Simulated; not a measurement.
`CO[SiH](C#N)OC` + `C[SiH2]F` → `C[SiH](F)C#N` + `CO[SiH2]OC`  (formal exchange of groups at a C–Si bond)

Computed with an electronic-structure code on PBE0-D4/def2-TZVP structures; ΔE is electronic, products minus reactants. CBS: MP2 limit from def2 TZ/QZ plus the TZ coupled-cluster correction, frozen cores. DFT in def2-TZVPP. One conformer a species, not always the lowest.

Task: Is it downhill or uphill in electronic energy at CCSD(T)/CBS, and by how much? (Best estimate.)

Result: Computed: Nearly level: ΔE = -1.6 kJ/mol.

Task: What do these levels give: r2SCAN-D4, ωB97X-V, HF/def2-TZVPP, MP2/def2-TZVPP, MP2/def2-QZVPP, HF/CBS(def2)? (Estimate.)

Result: The calculation gave: r2SCAN-D4 -1.4, ωB97X-V -1.8, HF/def2-TZVPP 2.4, MP2/def2-TZVPP -1.9, MP2/def2-QZVPP -1.5, HF/CBS(def2) 2.8 kJ/mol.

Largest T1 diagnostic among the species: 0.012.

In def2-TZVPP, CCSD(T) changes the Hartree–Fock value by −4.3 kJ/mol (the triples alone add −0.6 kJ/mol) and MP2 changes it by −4.2 kJ/mol.

Wall-clock times of runs on species here: PBE0-D4/def2-TZVP vibrational analysis (3 runs), 59 s to 3.4 min each. They ran on 2 to 4 threads of AMD EPYC 7R13 or Intel Xeon Platinum 8259CL (where recorded). Some shared hosts; development build.
